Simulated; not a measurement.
A nudged elastic band was laid between two geometries of FH₅NOSi (9 atoms, charge 1, multiplicity 1).

Computed with RKS PBE-D4/def2-SVP.

```json
{"movable images": "5", "climbing image": "yes", "spring": "5.0 eV/Å²", "optimiser": "quadratic models (default)", "start path": "through a guess of the saddle point", "force threshold": "0.05 eV/Å", "iteration limit": "60", "end points": "relaxed"}
```

Initial state:

```xyz
9
Properties=species:S:1:pos:R:3
N -0.837 1.031 -0.589
Si 0.426 0.448 0.344
O 0.420 -1.411 0.028
F 0.179 0.272 1.925
H -1.826 0.976 -0.322
H -0.673 1.714 -1.336
H 1.790 0.856 -0.038
H -0.023 -1.811 -0.753
H 0.545 -2.075 0.742
```

Final state:

```xyz
9
Properties=species:S:1:pos:R:3
N -0.836 1.033 -0.591
Si 0.425 0.449 0.343
O 0.419 -1.411 0.031
F 0.174 0.268 1.923
H -1.825 0.974 -0.328
H -0.672 1.719 -1.336
H 1.791 0.856 -0.036
H 0.529 -2.073 0.751
H -0.005 -1.815 -0.758
```

(1) What changes between the two ends?

(2) Give the energies along the band, and the barrier.

(3) What is the geometry of the highest image?

(4) What are the harmonic wavenumbers there?

The band took 18 iterations and roughly 4 core-minutes.

Answers

(1) No bond is made or broken. The dihedral F4–Si2–O3–H9 goes from -18 to 140°. The two ends are copies of one structure, up to a mirror image or an exchange of like atoms.

(2) It converged. The highest image is number 3 of 0 to 6, 5.2 kJ/mol above the ends, which have the same energy within 2 meV. A vibrational analysis at the climbing image gives one clearly imaginary mode, 168i cm⁻¹: a first-order saddle point.

| image | path coordinate (Å) | energy (kJ/mol) | dihedral F4–Si2–O3–H9 (°) |
| --- | --- | --- | --- |
| 0 | 0.00 | 0.0 | -18 |
| 1 | 0.55 | 0.8 | -12 |
| 2 | 1.10 | 3.5 | 6 |
| 3 | 1.64 | 5.2 | 27 |
| 4 | 2.36 | 3.2 | 63 |
| 5 | 3.08 | 0.9 | 100 |
| 6 | 3.80 | 0.0 | 140 |

(3) 
```xyz
9
Properties=species:S:1:pos:R:3
N -0.932 1.165 -0.462
Si 0.379 0.429 0.263
O 0.350 -1.451 -0.067
F 0.213 0.269 1.855
H -1.852 1.258 -0.020
H -0.881 1.618 -1.380
H 1.726 0.698 -0.278
H 1.117 -1.925 -0.460
H -0.119 -2.060 0.549
```

(4) 168i, 214, 242, 281, 336, 362, 439, 495, 656, 690, 790, 849, 912, 1028, 1474, 1562, 2314, 3485, 3580, 3587, 3676 cm⁻¹.

Time of the run: 4.4 min on 1 thread of AMD EPYC (Zen 3), on a shared host, peak memory 0.13 GiB.
